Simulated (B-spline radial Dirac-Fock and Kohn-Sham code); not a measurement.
These are calculated numbers from an atomic code on a B-spline grid; the model is Dirac-Hartree-Slater photoionisation with all multipoles and Dirac-Fock thresholds. Kinetic energies are from the vacuum level. Open shells are spread statistically over j, without multiplet splitting. Without correlation, outer binding energies are uncertain by a few eV, most for open f shells.

Q: A free atom or ion in its tabulated ground configuration is ionised with 605 eV photons and gives these photoelectron lines. Identify it and assign the lines.

| kinetic energy (eV) | relative cross section |
| --- | --- |
| 232.5 | 74.2 |
| 242.4 | 100.0 |
| 287.4 | 1.4 |
| 352.0 | 1.0 |
| 401.9 | 4.6 |
| 499.5 | 3.6 |
| 507.0 | 5.8 |
| 572.5 | 0.22 |
| 580.9 | 0.82 |
| 599.8 | 0.75 |
| 599.9 | 0.040 |
| 600.4 | 0.96 |

A: Pa, [Rn] 5f2 6d1 7s2. Binding energies are hν less the kinetic energy: 4f5/2 372.5 eV, 4f7/2 362.6 eV, 5s 317.6 eV, 5p1/2 253.0 eV, 5p3/2 203.1 eV, 5d3/2 105.5 eV, 5d5/2 98.05 eV, 6p1/2 32.54 eV, 6p3/2 24.11 eV, 5f5/2 5.17 eV, 7s 5.15 eV, 5f7/2 4.57 eV.

Q: A free atom or ion in its tabulated ground configuration is ionised with 1270 eV photons and gives these photoelectron lines. Identify it and assign the lines.

```tsv
kinetic energy (eV)	relative cross section
820.0	67.9
909.4	51.3
912.9	100.0
1211.2	9.1
1236.0	5.0
1236.4	9.7
1264.9	0.63
```

A: Ca, [Ar] 4s2. Binding energies are hν less the kinetic energy: 2s 450.0 eV, 2p1/2 360.6 eV, 2p3/2 357.1 eV, 3s 58.77 eV, 3p1/2 34.00 eV, 3p3/2 33.62 eV, 4s 5.14 eV.

Of two timed runs behind this, the shorter took 6.5 s of wall time and the longer 7.1 s, on one thread of Arm Neoverse N1 or Arm Neoverse V1. The hosts were shared with other jobs, which can slow a run.
